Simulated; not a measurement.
Input (PBE0/def2-TZVP):

Input:
```yaml
crystal:
  periodic: [false, false, false]
  atoms:
    - {symbol: Mo, position_ang: [0.00012306, -0.00274550, -0.04528548]}
    - {symbol: H, position_ang: [1.38830734, 0.05997238, 0.95463428]}
    - {symbol: H, position_ang: [-1.39347596, 0.05533854, 0.94735578]}
basis:
  gaussian:
    orbitals: def2-TZVP
hamiltonian:
  xc: {name: PBE0}
magnetization: {spin_polarized: true, initial_magnetization: 4}
```

Output:

```
Functional definition: PBE0
integrals: 0.01 GiB planned
466 factors; their error is unknown
mean field: 0.14 GiB planned
mean field evaluation 1: about -1883.7400 eV, gradient 1.6e1 eV
mean field evaluation 2: about -1883.7749 eV, gradient 1.8e1 eV
mean field evaluation 4: about -1885.1939 eV, gradient 1.4e0 eV
mean field evaluation 8: about -1885.2166 eV, gradient 2.6e-2 eV
mean field evaluation 16: about -1885.2969 eV, gradient 2.1e-5 eV
mean field -1885.29692510 eV, -69.2833840971 hartree, gradient 2.1e-5 eV, S^2 6.048484; 0 other end points of the search recorded, 0 dependent functions left out
reference -1885.29696203 eV, -69.2833854544 hartree; 10, 6 occupied and 42, 46 virtual orbitals, 466 factors
Total energy: -1885.29696203 eV, -69.2833854544 hartree
```

The spin state was set by rule; other spins were not relaxed.
